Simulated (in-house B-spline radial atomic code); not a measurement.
Checks on a self-consistent run for Fr XXIX (Fr28+), [Ne] 3s2 (3p1/2)2 (3p3/2)3 3d10 4s2 4p6 4d10 4f14. Computed with a radial B-spline atomic code at the basis-set limit: Dirac-Hartree-Fock, average of the jj configuration, Fermi nucleus of rms radius 5.6951 fm.

| orbital | q | ε (Eh) | <1/r> | <r²> | small-component weight |
| --- | --- | --- | --- | --- | --- |
| 1s1/2 | 2 | -3776.16107 | 111.269 | 0.000305582 | 0.11187 |
| 2s1/2 | 2 | -722.69653 | 27.8488 | 0.00453347 | 0.026145 |
| 2p1/2 | 2 | -696.06372 | 27.759 | 0.0031659 | 0.026219 |
| 2p3/2 | 4 | -588.59367 | 21.3627 | 0.00433943 | 0.022636 |
| 3s1/2 | 2 | -203.04507 | 10.2301 | 0.029097 | 0.0089678 |
| 3p1/2 | 2 | -191.36452 | 10.1318 | 0.026306 | 0.0089103 |
| 3p3/2 | 3 | -166.60094 | 8.43859 | 0.0326459 | 0.007857 |
| 3d3/2 | 4 | -147.47560 | 8.3413 | 0.0244757 | 0.0077442 |
| 3d5/2 | 6 | -142.14186 | 7.98586 | 0.0260965 | 0.0074802 |
| 4s1/2 | 2 | -71.46565 | 4.39872 | 0.134451 | 0.0032137 |
| 4p1/2 | 2 | -66.10037 | 4.29952 | 0.134442 | 0.0031293 |
| 4p3/2 | 4 | -59.48038 | 3.77779 | 0.15941 | 0.0028274 |
| 4d3/2 | 4 | -50.81195 | 3.58689 | 0.158371 | 0.0025979 |
| 4d5/2 | 6 | -49.53820 | 3.46293 | 0.166535 | 0.0025007 |
| 4f5/2 | 6 | -38.14853 | 3.22204 | 0.155455 | 0.0022016 |
| 4f7/2 | 8 | -37.79725 | 3.1731 | 0.159504 | 0.0021585 |

Electron-electron repulsion V_ee = 6809.7614 hartree.

(1) What total energy follows from the eigenvalues?

(2) Does the Dirac virial theorem hold?

(3) What diamagnetic shielding (Lamb formula) and susceptibility (Langevin formula) do the radii give?

Results:

(1) The eigenvalues count the repulsion twice, so E = Σqε - V_ee = -17020.393 - 6809.761 = -23830.154 hartree; the run printed -23830.154.

(2) For a point nucleus E = -2c²Σq·w, with w the small-component weight. Here Σq·w = 0.63408 and c = 137.0360, so the ratio E/(-2c²Σq·w) is 1.000660; the finite nucleus accounts for the departure from 1.

(3) σ = (α²/3)Σq<1/r> = 678.874/(3·137.036²) = 12050 ppm, and χ = -0.79199×10⁻⁶·Σq<r²> = -4.367×10⁻⁶ cm³/mol with Σq<r²> = 5.5135 bohr². Both are non-relativistic formulas without the paramagnetism of open shells; for so heavy an element the full relativistic shielding is larger by tens of per cent and can be twice as large.

The calculation behind this took 0.78 s (wall time) on one thread (processor not recorded).
